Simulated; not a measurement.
Isoelectronic series with 47 electrons, all held in the configuration [Kr] 4d10 5s1, which need not be the ground one along the series. Method: scalar-relativistic Kohn-Sham, r2SCAN, spin-polarised, spherical densities, finite nucleus; open shells are filled with parallel spins first (spin-orbit coupling, left out, can overturn this in heavy ions); meta-GGA in the generalised Kohn-Sham scheme; Fermi nuclear charge, rms radius of each element as measured or else 0.836 A^(1/3) + 0.57 fm; computed with a radial shooting solver on a logarithmic mesh with Libxc functionals. Total energies (hartree) and mean radii <r> (bohr):

ion    E (hartree)   5s up  4d down
Ag     -5316.67557   3.127    1.394
Te5+   -6789.69432   1.813   0.9477
La10+   -8468.6258   1.374   0.7476
Sm15+  -10358.8704   1.120   0.6234
Ho20+  -12467.5939  0.9500   0.5366
Hf25+  -14803.4192  0.8251   0.4719
Ir30+  -17376.7841  0.7288   0.4214
Pb35+  -20199.9807  0.6516   0.3808
Fr40+  -23287.6265  0.5881   0.3473
U45+   -26657.7634  0.5346   0.3192
Bk50+  -30333.4958  0.4887   0.2952
No55+  -34340.4173  0.4486   0.2745

Time and hardware: 12 timed runs behind this took 0.1 to 0.13 s of wall time each (median 0.11 s), on one thread (processor not recorded).
